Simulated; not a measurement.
The gradient vanishes at this geometry of [HfI3]+ (point group C3v).

```xyz
4

Hf     0.2413    -0.2311    -0.5076
I     -2.0317    -1.4446    -0.0657
I     -0.1277     2.3301    -0.8797
I      1.9182    -0.6542     1.4530
```
Charge +1, spin multiplicity 1.

Question: A frequency calculation with PBE0/def2-TZVP with def2 ECPs, unrestricted follows. What does it show?

Answer: Minimum. Harmonic wavenumbers (cm⁻¹): 44, 53, 53, 202, 243, 243. No other multiplicity that converged ends lower. At this point <S²> = 0.00. Spin–orbit coupling is left out, which matters for heavy atoms.
